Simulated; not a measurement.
Reaction (ligand exchange at the Al–C bond): `O=[C]([AlH2])CBr` + `O[SiH2]S` → `[AlH2][O][SiH2]S` + `O=CCBr`

Gas-phase electronic energies from the program, PBE0-D4/def2-TZVP geometries. CBS: MP2 limit from def2 TZ/QZ plus the TZ coupled-cluster correction, frozen cores. DFT in def2-TZVPP. For Br outer-core shells are correlated without core-valence functions, which leaves a few kJ/mol of doubt a bond. Scalar relativity is left out up to krypton. One conformer a species, not always the lowest. Close contacts that the SMILES don't draw, and that count in the energies: Br···Al 2.71 Å in `O=[C]([AlH2])CBr`.

```tsv
species	BLYP energy (Eh)
`O=[C]([AlH2])CBr`	-2970.45297
`O[SiH2]S`	-765.42285
`[AlH2][O][SiH2]S`	-1008.50617
`O=CCBr`	-2727.42680
```

(1) Work out ΔE.

Largest T1 diagnostic among the species: 0.013.

## Answers

(1) ΔE = (-1008.50617) + (-2727.42680) − (-2970.45297) − (-765.42285) = -0.05715 Eh = -150.0 kJ/mol. CCSD(T)/CBS gives -147.1 kJ/mol.

In def2-TZVPP, CCSD(T) changes the Hartree–Fock value by +31.3 kJ/mol (the triples alone add +6.4 kJ/mol) and MP2 changes it by +26.6 kJ/mol. From PBE to PBE0 (25 % exact exchange), in def2-TZVPP and without D4, ΔE moves by −9.9 kJ/mol. Leaving LDA and LC-ωPBE aside and taking each functional with its dispersion term where it has one, the values, not all of them listed here, spread over 36.4 kJ/mol, from BHLYP-D4 to PBE-D4. LDA lies +5.6 kJ/mol from PBE without D4.

Wall-clock times of runs on species here (7 to 9 atoms): PBE-D4/def2-TZVPP single point (4 runs), 1.9 to 3.9 s each; PBE0-D4/def2-TZVPP single point (4 runs), 2.5 to 4.7 s each; PBE0-D4/def2-TZVP relaxation (4 runs), 34 to 70 s each; PBE0-D4/def2-TZVP vibrational analysis (4 runs), 68 s to 2.6 min each. They ran on 2 to 4 threads of various AMD EPYC, Arm Neoverse and Intel Xeon processors. The hosts were shared, so the times are rough. The program was a development build.
